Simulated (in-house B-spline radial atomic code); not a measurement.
# Ionising Pu V (Pu4+) with different functionals

Computed with a radial B-spline atomic code at the basis-set limit: scalar-relativistic (spin-free X2C) Hamiltonian, Fermi nucleus of rms radius 5.8948 fm, spin-polarised at highest spin, spherical fractional occupations for the functionals, the average over the highest-spin determinants for Hartree-Fock. The ionisation energy is the difference of two self-consistent energies, [Rn] 5f4 → [Rn] 5f3, without Breit or QED terms; ε is the level of the shell that loses the electron (its least bound occupied spin orbital). There is no spin-orbit coupling in this Hamiltonian.

Hybrids are left out here: with spherical fractional occupations of an open shell their exact exchange keeps a self-interaction that integer-occupation calculations don't have.

| method | rung | ΔSCF (eV) | -ε(5f) (eV) |
| --- | --- | --- | --- |
| Hartree-Fock | Hartree-Fock | ? | ? |
| LDA VWN5 | LDA | 52.06 | 44.21 |
| LDA PW92 | LDA | 52.05 | 44.20 |
| LDA exchange-only | LDA | 50.42 | 42.62 |
| PBE | GGA | 51.88 | 44.03 |
| PBEsol | GGA | 51.90 | 44.05 |
| BLYP | GGA | 51.58 | 43.74 |
| RPBE | GGA | 51.84 | 43.99 |
| PW91 | GGA | 51.93 | 44.08 |
| BP86 | GGA | 51.93 | 44.08 |
| AM05 | GGA | 51.91 | 44.05 |
| OLYP | GGA | 52.33 | 44.43 |
| TPSS | meta-GGA | 51.76 | 43.92 |
| SCAN | meta-GGA | 51.79 | 43.98 |
| r2SCAN | meta-GGA | 51.83 | 44.02 |
| revTPSS | meta-GGA | ? | ? |

Problem. What does Hartree-Fock give?

Solution. ΔSCF 49.48 eV, and -ε(5f) = 51.43 eV.

Problem. What does revTPSS give?

Solution. ΔSCF 51.79 eV, and -ε(5f) = 43.95 eV.

Problem. How do they compare with the NIST value?

Solution. NIST lists 49 eV ± 1.9 (tabulated theory, ground level to ground level). Errors run from +0.48 to +3.33 eV; all lie within about twice that uncertainty, so the table can't rank the methods. Hartree-Fock also lacks correlation.

Run times: 16 timed runs behind this took 0.54 to 0.97 s of wall time each (median 0.61 s), on one thread (processor not recorded).
